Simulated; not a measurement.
Species: Si III. Configuration: [He] 2s2 2p5 3s2 4f1 (not the ground configuration). Method: non-relativistic Kohn-Sham, MS2 meta-GGA, spin-unpolarised, spherical densities, point nucleus; meta-GGA in the generalised Kohn-Sham scheme; computed with a radial shooting solver on a logarithmic mesh with Libxc functionals.

X-ray form factor f0, the Fourier transform of the density (f0(0) = 12):

sin(theta)/lambda (1/angstrom)  f0 (electrons)
0.05                                    11.305
0.1                                     10.351
0.15                                     9.679
0.2                                      9.000
0.25                                     8.318
0.3                                      7.699
0.4                                      6.671
0.5                                      5.807
0.6                                      5.014
0.8                                      3.638
1                                        2.661
1.25                                     1.951
1.5                                      1.591
2                                        1.266

The calculation behind this took 0.07 s (wall time) on one thread (processor not recorded).
